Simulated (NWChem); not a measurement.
```
                       SMILES   formula  geometry optimised at
-  --------------------------  --------  ---------------------
A                    Br[Te]Br     TeBr2          PBE0/def2-SVP
B              [Be]([O]C)[Br]  CH3BeBrO    PBE-D3(BJ)/def2-SVP
C  [Sn]([OH])([OH])([OH])[OH]    SnH4O4          PBE0/def2-SVP
D              [SiH](Cl)(Cl)F   SiHCl2F          PBE0/def2-SVP
```

Q: Rank by dipole moment, lowest first, as NWChem gives it at SCAN/def2-SVP; def2 core potentials past Kr. Flexible species stand in one conformer each, which need not be the lowest.

A: C (0.00 D), D (1.15 D), A (1.61 D), B (2.56 D)
